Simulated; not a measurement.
Born–Oppenheimer molecular dynamics of GeH$_{3}$N (5 atoms, charge 0, multiplicity 1). It starts at the highest image of a converged band. Of that band: Neighbouring images differ by up to 1.3 eV, so the band resolves the path poorly. A vibrational analysis at the climbing image gives one clearly imaginary mode, 1494i cm⁻¹: a first-order saddle point.

These are results of RKS PBE0/def2-SVP, not measurements.

- ensemble: NVE (velocity Verlet)
- time step: 0.5 fs
- steps asked: 200
- starting velocities drawn for: 300 K
- seed: 11993

Frames 0.5 fs apart, positions in Å.

Velocities at 85.0 fs (Å/ps):

```
N 12.20 12.73 2.83
Ge -3.36 -1.78 -0.82
H -10.70 51.92 -22.19
H 20.58 -46.69 -20.33
H 62.64 -53.82 62.27
```

```xyz
5
Properties=species:S:1:pos:R:3 time_fs=85.0 energy_less_start_eV=-1.059 T=3036
N 0.178 -0.401 -0.073
Ge 1.361 0.959 -0.079
H -0.319 -0.044 0.749
H -0.569 -0.279 -0.816
H 0.714 2.136 0.127
5
Properties=species:S:1:pos:R:3 time_fs=85.5 energy_less_start_eV=-0.862 T=2537
N 0.184 -0.394 -0.072
Ge 1.359 0.958 -0.079
H -0.325 -0.018 0.739
H -0.557 -0.302 -0.825
H 0.741 2.114 0.159
5
Properties=species:S:1:pos:R:3 time_fs=86.0 energy_less_start_eV=-0.784 T=2340
N 0.189 -0.388 -0.071
Ge 1.358 0.957 -0.079
H -0.334 0.006 0.729
H -0.544 -0.327 -0.832
H 0.758 2.106 0.195
5
Properties=species:S:1:pos:R:3 time_fs=86.5 energy_less_start_eV=-0.848 T=2499
N 0.194 -0.382 -0.069
Ge 1.357 0.956 -0.080
H -0.344 0.028 0.718
H -0.528 -0.352 -0.837
H 0.766 2.112 0.235
5
Properties=species:S:1:pos:R:3 time_fs=87.0 energy_less_start_eV=-1.022 T=2937
N 0.199 -0.376 -0.068
Ge 1.356 0.954 -0.081
H -0.355 0.048 0.708
H -0.511 -0.378 -0.840
H 0.765 2.131 0.280
5
Properties=species:S:1:pos:R:3 time_fs=87.5 energy_less_start_eV=-1.243 T=3498
N 0.202 -0.370 -0.067
Ge 1.355 0.953 -0.081
H -0.368 0.066 0.697
H -0.491 -0.405 -0.842
H 0.756 2.160 0.329
5
Properties=species:S:1:pos:R:3 time_fs=88.0 energy_less_start_eV=-1.450 T=4026
N 0.205 -0.364 -0.065
Ge 1.354 0.951 -0.082
H -0.382 0.081 0.685
H -0.471 -0.432 -0.843
H 0.741 2.197 0.382
5
Properties=species:S:1:pos:R:3 time_fs=88.5 energy_less_start_eV=-1.606 T=4429
N 0.208 -0.358 -0.064
Ge 1.354 0.950 -0.083
H -0.397 0.094 0.671
H -0.449 -0.461 -0.844
H 0.721 2.239 0.438
5
Properties=species:S:1:pos:R:3 time_fs=89.0 energy_less_start_eV=-1.702 T=4677
N 0.210 -0.352 -0.062
Ge 1.354 0.948 -0.084
H -0.412 0.103 0.656
H -0.426 -0.490 -0.844
H 0.698 2.282 0.496
5
Properties=species:S:1:pos:R:3 time_fs=89.5 energy_less_start_eV=-1.744 T=4788
N 0.211 -0.346 -0.059
Ge 1.354 0.947 -0.085
H -0.428 0.110 0.639
H -0.403 -0.521 -0.846
H 0.673 2.325 0.556
5
Properties=species:S:1:pos:R:3 time_fs=90.0 energy_less_start_eV=-1.747 T=4799
N 0.212 -0.341 -0.057
Ge 1.354 0.946 -0.086
H -0.445 0.114 0.621
H -0.380 -0.553 -0.848
H 0.647 2.365 0.617
5
Properties=species:S:1:pos:R:3 time_fs=90.5 energy_less_start_eV=-1.725 T=4744
N 0.212 -0.335 -0.054
Ge 1.354 0.945 -0.087
H -0.461 0.114 0.601
H -0.356 -0.587 -0.851
H 0.621 2.404 0.677
```

Of the whole run (100 fs, mean temperature of the second half 3801 K): The conserved energy stayed within 1.6 meV per atom of its start (net change -0.094 meV per atom), so the integration is sound. The system heated up, since it started high on the potential surface and ran downhill. A run of 0.1 ps of so small a system gives no equilibrium averages. The orbitals stay closed-shell, which can raise the energy where a bond breaks towards radicals; this wasn't checked here.

The run took 4.2 min on 1 thread of Arm Neoverse V2, on a shared host, peak memory 0.22 GiB.
